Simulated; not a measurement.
A made-up structure of CH2OSSi, singlet:

```tsv
atom	x (Å)	y (Å)	z (Å)
O1	-0.7322	-2.5886	0.6894
C2	-1.4190	0.1521	-0.9343
Si3	0.4336	0.6206	-0.0075
S4	-0.4466	-0.9877	0.1608
H5	1.6406	0.7206	-0.8582
H6	0.4351	1.5868	1.1137
```

It is relaxed with PBE-D4/def2-SVP and then PBE0-D4/def2-TZVP. Atoms count as bonded within 1.22 times the sum of their covalent radii (H–H: 0.88 Å). The end point is not checked to be a true minimum.

Problem. Does its bonding change? (A judgement: the text doesn't fix the answer.)

Solution. The calculation gives: Yes. Formed: none; broken: Si3–S4.

Where it ends: The first stage lowers the energy by 3.92 eV in 20 steps. It ends as CH₂OSSi ([O][S][C][SiH2]):
```
6
angstrom
O -1.7686 -2.4943 0.0148
C -0.1143 -0.4995 0.1495
Si 0.5636 1.0143 -0.1010
S -0.5110 -1.9655 0.5505
H 1.4817 1.2857 -1.2239
H 0.2601 2.1630 0.7740
```

Labels in which every atom is bracketed show which atoms are joined, not bond orders.

For scale, one of the runs: PBE0-D4/def2-TZVP relaxation, 148 basis functions, launched by `dft run in.yaml --threads 2 --pin off --events-out ev --progress --plain --max-ram 4352MiB`. The run took about 28 s on 2 CPU threads of an AMD EPYC 7R43 (shared host).
